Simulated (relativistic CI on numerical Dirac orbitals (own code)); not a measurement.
## Mt2+: what numerical and physical settings do to a radial Dirac CI calculation

Reference input:

```
atom Mt  Z=109  charge=2  electrons=107
nucleus A=277  rms_radius_fm=6.0196
hamiltonian dirac-coulomb  breit=on  qed=on  c_scale=1
orbitals kli  potential=per-configuration
slater_scale 1
correlation none
mixing on
grid step=0.0125 r_max=107.9
scf mixing=0.4 start=green max_iterations=150 tolerance=2e-08 node_fill=0.05
configurations
  [Rn] 5f14 6d5 7s2
end
```

Computed lowest total energy -43801.91163 Ha, first excitation 14394.3 cm⁻¹, 14 SCF steps. Runs with settings changed; * marks those that are bad on purpose:

```tsv
Changed	Outcome	Lowest level	ΔE (Ha)	First excitation (cm⁻¹)	SCF steps	Message
Breit term off	converged	6d⁵ ⁶S5/2	-71.5	14338.2	14	
iteration limit 30, nuclear radius 5.4177 fm, end of the grid at 323.7 bohr	converged	6d⁵ ⁶S5/2	-13.4	14394.2	14	
nuclear radius 7.8255 fm, SCF tolerance 1e-05	converged	6d⁵ ⁶S5/2	41.3	14394.6	10	
grid step 0.03, Slater scale 0.6, node fill of the KLI weights 0.5	converged	6d⁵ ⁴P5/2	0.0637	12314.3	13	
charge 1 *	refused				0	configuration [Rn] 5f14 6d5 7s2 has 107 electrons, the ion has 108
node fill of the KLI weights 50 *	converged	6d⁵ ⁴P5/2	1.86	15882.4	14
```

With so few configurations and no correlation, terms lie too far apart (by 10 to 50 % near neutrality), their order can be wrong, and levels of other configurations are missing.
